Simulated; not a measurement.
Reactions of BF₂H₃OSi (`O[SiH2]B(F)F`).

Program: an electronic-structure code. Geometries: PBE0-D4/def2-TZVP. ΔE: electronic, gas phase. CBS: MP2 limit from def2 TZ/QZ plus the TZ coupled-cluster correction, frozen cores. This one scheme is used for every species. For Br outer-core shells are correlated without core-valence functions, which leaves a few kJ/mol of doubt a bond. Scalar relativity is left out up to krypton. One conformer a species, not always the lowest.

(1) Order these by ΔE at CCSD(T)/CBS, lowest first. (Best estimate.)
A. `O[SiH2]B(F)F` + `N=C=O` → `O=C=N[SiH2]O` + `FBF`
B. `O[SiH2]B(F)F` + `CN[SiH2]O` → `CN([SiH2]O)[SiH2]O` + `FBF`
C. `O[SiH2]B(F)F` + CH₃NH₂ → `CNB(F)F` + silanol
D. `O[SiH2]B(F)F` + H₂S → `FB(F)S` + silanol
E. `O[SiH2]B(F)F` + H₂O → `O[SiH2]B(O)F` + H–F
F. `O[SiH2]B(F)F` + HBr → `O[SiH2]B(F)Br` + H–F

Largest T1 diagnostic: 0.018, for `N=C=O`.

Results:

(1) C (-147.2 kJ/mol), A (-137.7 kJ/mol), B (-103.6 kJ/mol), D (-85.3 kJ/mol), E (+9.1 kJ/mol), F (+62.2 kJ/mol).

Wall-clock times of runs on species here: PBE0-D4/def2-TZVP vibrational analysis (15 runs), 0.8 s to 2.9 min each. They ran on 2 to 4 threads of various AMD EPYC, Arm Neoverse and Intel Xeon processors (where recorded). Some shared hosts; development build.
